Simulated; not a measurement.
`CO[Si](C)(C)C[Si](Cl)(Cl)OC` → 5 C• + 2 Cl• + 14 H• + 2 O• + 2 Si•  (atomization)

Calculated with an electronic-structure code (gas phase, PBE0-D4/def2-TZVP geometries, no zero-point term in ΔE). CCSD(T)/CBS is the MP2 limit (def2-TZVPP, def2-QZVPP) plus CCSD(T) − MP2 in def2-TZVPP, frozen cores. This one scheme is used for every species, atoms too. Functionals use def2-TZVPP. HSE06 is defined as in plane-wave codes. Open shells (•) are unrestricted, without spin–orbit coupling. Spin–orbit coupling would lower the free atoms: a little for C, Cl, O, Si. Each species was taken in one conformer, which may not be the lowest.

`CO[Si](C)(C)C[Si](Cl)(Cl)OC`:

Cartesian coordinates in Å:
```
C 2.390 0.224 -0.781
O 1.029 0.329 -1.107
Si -0.095 1.087 -0.157
C -1.647 1.162 -1.170
C 0.503 2.791 0.320
C -0.311 0.074 1.419
Si -1.328 -1.455 1.277
Cl -3.308 -0.986 1.445
Cl -0.838 -2.753 2.798
O -1.197 -2.241 -0.134
C -0.062 -2.930 -0.620
H 2.856 1.207 -0.651
H 2.903 -0.290 -1.597
H 2.549 -0.355 0.138
H -2.474 1.582 -0.593
H -1.494 1.786 -2.054
H -1.941 0.164 -1.502
H -0.270 3.320 0.885
H 0.734 3.387 -0.567
H 1.398 2.752 0.946
H -0.758 0.697 2.202
H 0.685 -0.206 1.782
H 0.679 -2.221 -0.999
H 0.387 -3.554 0.159
H -0.388 -3.573 -1.438
```

```
           level  ΔE (eV)  difference from CCSD(T)/CBS
          PBE-D4   102.70                         1.34
    CAM-B3LYP-D4   101.53                         0.17
         ωB97M-V   101.69                         0.33
        PBE-QIDH   100.86                        -0.50
             PBE   101.84                         0.48
            PBE0   100.69                        -0.67
         r2SCANh   100.88                        -0.48
           HSE06   100.79                        -0.57
         LC-ωPBE   100.73                        -0.63
CCSD(T)/def2-SVP    95.46                        -5.90
     CCSD(T)/CBS   101.36                            0
```

Largest T1 diagnostic among the species: 0.012.

In def2-TZVPP, CCSD(T) changes the Hartree–Fock value by +23.34 eV (the triples alone add +1.41 eV) and MP2 changes it by +25.09 eV; breaking electron pairs costs correlation energy, which Hartree–Fock lacks. Leaving LDA and LC-ωPBE aside and taking each functional with its dispersion term where it has one, the values, not all of them listed here, spread over 3.96 eV, from BHLYP-D4 to PBE-D4. LDA lies +13.07 eV from PBE without D4, its usual overbinding. The D4 term adds +1.37 eV with B3LYP and +0.76 eV with PBE0; it sums over pairs of atoms, weighted by their polarisabilities, and B3LYP, whose exchange is more repulsive, gets the larger term.

B3LYP here is the variant with VWN-RPA as its local correlation; programs differ in this.

For atomizations the MP2-based limit and the directly extrapolated one differ by several kJ/mol either way, and by 10 to 25 for some Ge, Se and Sn compounds, so smaller differences from it don't rank the levels.

Wall times of runs on species here (25 atoms): CAM-B3LYP-D4/def2-TZVPP single point, 2.5 s; BHLYP-D4/def2-TZVPP single point, 4.7 s; LC-wPBE/def2-TZVPP single point, 4.9 s; B97M-V/def2-TZVPP single point, 6.5 s; MP2/def2-QZVPP single point, 15 s; CCSD(T)/def2-TZVPP single point, 2.9 min. They ran on one NVIDIA H100 GPU, with 6 threads (processor not recorded). Some GPUs were shared, so the times are rough. The program was a development build.
